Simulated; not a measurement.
Reactions of CH$_{6}$OSSi, SMILES `OC([SiH3])S`.

Calculated with an electronic-structure code (gas phase, PBE0-D4/def2-TZVP geometries, no zero-point term in ΔE). CBS: MP2 limit from def2 TZ/QZ plus the TZ coupled-cluster correction, frozen cores. This one scheme is used for every species. DFT in def2-TZVPP. For Ge outer-core shells are correlated without core-valence functions, which leaves a few kJ/mol of doubt a bond. Scalar relativity is left out up to krypton. Each species was taken in one conformer, which may not be the lowest.

| reaction | ωB97X-V (kJ/mol) | r2SCAN-D4 (kJ/mol) |
| --- | --- | --- |
| `OC([SiH3])S` → `[SiH3]OCS` | -106 | -104 |
| `OC([SiH3])S` + `[CH3][GeH2][F]` → `[F][GeH2][CH2][SiH3]` + `OCS` | -19 | -17 |
| `OC([SiH3])S` + CH₃NH₂ → `CNC([SiH3])S` + H₂O | -36 | -36 |
| `OC([SiH3])S` + `O=CC(F)(F)Cl` → `FC(F)([SiH3])Cl` + `O=CC(O)S` | -37 | -42 |
| `OC([SiH3])S` → `CS[SiH2]O` | -258 | -265 |

Give the CCSD(T)/CBS values in the same order. (Best estimate.)

The program gave: -105, -20, -45, -36, -266 kJ/mol.

Largest T1 diagnostic: 0.015, for `O=CC(O)S`.

Wall times of runs on species here: PBE0-D4/def2-TZVP vibrational analysis (9 runs), 0.8 s to 3.4 min each. They ran on 2 to 4 threads of various Arm Neoverse and Intel Xeon processors (where recorded). Some shared hosts; development build.
